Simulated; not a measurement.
Reactions of CH₇BrSi₂, SMILES `C[SiH2][SiH2]Br`.

Calculated with an electronic-structure code (gas phase, PBE0-D4/def2-TZVP geometries, no zero-point term in ΔE). CCSD(T)/CBS adds triple-zeta CCSD(T) − MP2 to the extrapolated MP2 energy (def2 sets, frozen cores). This one scheme is used for every species. Functionals use def2-TZVPP. For As, Br, Ga, Ge, Se, Ti outer-core shells are correlated without core-valence functions, which leaves a few kJ/mol of doubt a bond. Scalar relativity is left out up to krypton. Each species was taken in one conformer, which may not be the lowest.

```
                                                                                      reaction  ωB97X-V (kcal/mol)  r2SCAN-D4 (kcal/mol)  CCSD/CBS(def2) (kcal/mol)  B2PLYP (kcal/mol)
                     `C[SiH2][SiH2]Br` + `OC[SiH2][SeH]` → `OC[SiH2]Br` + `C[SiH2][SiH2][SeH]`                -1.9                  -2.6                       -1.7               -1.8
                               `C[SiH2][SiH2]Br` + `B[Se]C=O` → `C[SiH2][Se]C=O` + `B[SiH2]Br`                12.2                  13.1                       12.0               12.6
                                           `C[SiH2][SiH2]Br` + `BN` → `C[SiH2]BN` + `[SiH3]Br`                 5.8                   6.2                        5.8                5.5
`C[SiH2][SiH2]Br` + `[OH][Ti]([SH])([Cl])[Cl]` → `C[S][Ti]([OH])([Cl])[Cl]` + `[SiH3][SiH2]Br`                11.8                  12.1                       12.0               11.3
                                    `C[SiH2][SiH2]Br` + `[AlH3]` → `C[SiH2][SiH2][AlH2]` + HBr                19.0                  17.4                       19.6               19.3
             `C[SiH2][SiH2]Br` + `N[SiH]([AsH2])C=O` → `C[SiH2][SiH2][AsH2]` + `N[SiH](Br)C=O`                -4.4                  -4.9                       -4.3               -4.5
                 `C[SiH2][SiH2]Br` + `C#C[O][AlH][CH3]` → `C#CO[SiH2]Br` + `[CH3][AlH][SiH2]C`                19.0                  20.0                       18.4               19.0
             `C[SiH2][SiH2]Br` + `N[C](=O)[GeH2][Cl]` → `[Cl][GeH2][SiH2]Br` + `C[SiH2]C(N)=O`                -1.7                  -1.2                       -2.5               -2.0
                    `C[SiH2][SiH2]Br` + `[BH2][AlH][OH]` → `[BH2][AlH][O][SiH2]C` + `[SiH3]Br`               -26.1                 -25.4                      -27.5              -28.1
                             `C[SiH2][SiH2]Br` + `[Cl][GaH2]` → `Cl[SiH2]Br` + `C[SiH2][GaH2]`                 7.5                   7.2                        6.5                6.8
```

(1) Give the CCSD(T)/CBS values in the same order. (An estimate is asked.)

Largest T1 diagnostic: 0.026, for `[OH][Ti]([SH])([Cl])[Cl]`, so its coupled-cluster energy is less sure.

Results:

(1) The program gave: -2.0, 12.7, 5.9, 11.3, 18.9, -4.5, 18.5, -2.1, -26.4, 6.5 kcal/mol.

Wall times of runs on species here (2 to 13 atoms): PBE0-D4/def2-TZVPP single point (30 runs), 0.35 to 4.5 s each on 2 to 4 threads, plus one NVIDIA H100 GPU for one of the runs; r2SCAN-D4/def2-TZVPP single point (30 runs), 0.85 to 8 s each on 2 to 4 threads, plus one NVIDIA H100 GPU for one of the runs; wB97X-V/def2-TZVPP single point (30 runs), 1.1 to 13 s each on 2 to 4 threads, plus one NVIDIA H100 GPU for one of the runs; PBE0-D4/def2-TZVP relaxation (30 runs), 1.1 s to 2.5 min each on 2 to 4 threads, plus one NVIDIA H100 GPU for one of the runs; CCSD(T)/def2-TZVPP single point (30 runs), 0.85 s to 10 min each on 2 to 4 threads, plus one NVIDIA H100 GPU for one of the runs; PBE0-D4/def2-TZVP vibrational analysis (21 runs), 3.5 s to 4.2 min each on 2 to 4 threads. They ran on various AMD EPYC, Arm Neoverse and Intel Xeon processors (where recorded). Some hosts and some GPUs were shared with other jobs. The program was a development build.
